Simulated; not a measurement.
The structure below was handed to an optimiser as a first guess. H11Si5 (intended: SMILES [SiH2][Si]([SiH3])([SiH3])[SiH3]), bond Si5-H15 stretched by 0.5 A.

```xyz
16

Si    -1.1431    -0.2489     2.2275
Si    -0.0817     0.0042     0.1974
Si    -0.0067     2.1950    -0.6629
Si    -1.1788    -1.3417    -1.3703
Si     2.1259    -0.7534     0.4406
H     -0.8432     0.6669     3.3365
H     -2.5927    -0.4473     2.3122
H      0.6261     3.1021     0.2978
H      0.7300     2.3366    -1.9221
H     -1.3550     2.7147    -0.9034
H     -0.3727    -1.5439    -2.5747
H     -1.4918    -2.6720    -0.8493
H     -2.4455    -0.7560    -1.8116
H      2.5440    -0.8551     1.8399
H      2.3916    -2.5332    -0.3465
H      3.0941     0.1318    -0.2113
```
Charge 0, spin multiplicity 2.

### Question
What does the optimisation end at, by PBE0/def2-TZVP, unrestricted as run?

### Answer
After 21 energy evaluations the energy has fallen by 28.6 kcal/mol and the intended bonds are there. Against the start: Newly counted as bonds: Si5–H15 (1.96 → 1.49 Å). The end point (Cs): minimum.

Final geometry:
Distances (Å): Si1–Si2 2.322, Si1–H6 1.490, Si1–H7 1.490, Si2–Si3 2.346, Si2–Si4 2.341, Si2–Si5 2.341, Si3–H8 1.488, Si3–H9 1.489, Si3–H10 1.488, Si4–H11 1.488, Si4–H12 1.487, Si4–H13 1.488, Si5–H14 1.488, Si5–H15 1.488, Si5–H16 1.488; angles (°): Si2–Si1–H6 114.2, Si2–Si1–H7 114.2, H6–Si1–H7 109.6, Si1–Si2–Si3 109.9, Si1–Si2–Si4 108.8, Si1–Si2–Si5 108.7, Si3–Si2–Si4 109.8, Si3–Si2–Si5 109.8, Si4–Si2–Si5 109.8, Si2–Si3–H8 109.9, Si2–Si3–H9 110.8, Si2–Si3–H10 109.9, H8–Si3–H9 108.7, H8–Si3–H10 108.8, H9–Si3–H10 108.7, Si2–Si4–H11 110.0, Si2–Si4–H12 110.4, Si2–Si4–H13 110.3, H11–Si4–H12 108.7, H11–Si4–H13 108.6, H12–Si4–H13 108.8, Si2–Si5–H14 110.3, Si2–Si5–H15 110.3, Si2–Si5–H16 110.1, H14–Si5–H15 108.8, H14–Si5–H16 108.6, H15–Si5–H16 108.7.

At the end point <S²> = 0.75. Bonds are judged by distance (1.2 times the sum of covalent radii, 1.32 for bridging hydrogen, 1.5 where pieces are held stiffly; atoms across a flat four-ring of two O, N, S or halogen bridges, and doubly bridged s-block atoms, are not joined).
